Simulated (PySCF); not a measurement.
**Core levels of [SnH3]-, [H$_{3}$Sn]-**

Bonds (- single, = double, # triple, : aromatic): none between heavy atoms. Sn1 carries H2, H3, H4. Formal charges: Sn1 -1.

Total charge -1.

Level of theory for the core levels: PBE0/pcJ-1 (dyall-v2z on Sn), isolated molecule, finite nuclei, structure from PBE0-D3(BJ)/def2-SVP (PySCF 2.14.0).

Spinor energies are not binding energies: they lack relaxation and carry the functional's self-interaction error, while the splittings of deep shells compare well with spectra.

Problem. List the spinor energies −ε of Sn1 between 25 eV and 9 keV with their spin–orbit splittings (spin–orbit X2C-1e with SNSO screening).

Solution. 
```
shell  −ε (eV)  splitting (eV)
   2s   4402.6                
2p1/2   4108.7          230.22
2p3/2   3878.5                
   3s    854.2                
3p1/2    734.6           42.51
3p3/2    692.1                
3d3/2    481.3            8.64
3d5/2    472.7                
   4s   133.44                
4p1/2    93.14            7.68
4p3/2    85.47
```

Problem. What binding energies does ΔSCF with one localised hole give?

Solution. 
```
atom   line  binding energy (eV)  −ε less binding energy (eV)  partner line (eV)
 Sn1  3d5/2               483.29                       -10.58       3d3/2 491.93
```

−ε falls short of the binding energy where the functional's self-interaction lifts the orbital by more than relaxation lowers the ion. The partner line adds the orbital splitting. Absolute values are off by a few eV, shifts between compounds are better.

Cost: the PySCF run behind this (4 atoms in its input) took 17 s of wall time on one thread of Arm Neoverse V1, with a peak memory of 0.65 GiB. The host was shared with other jobs.
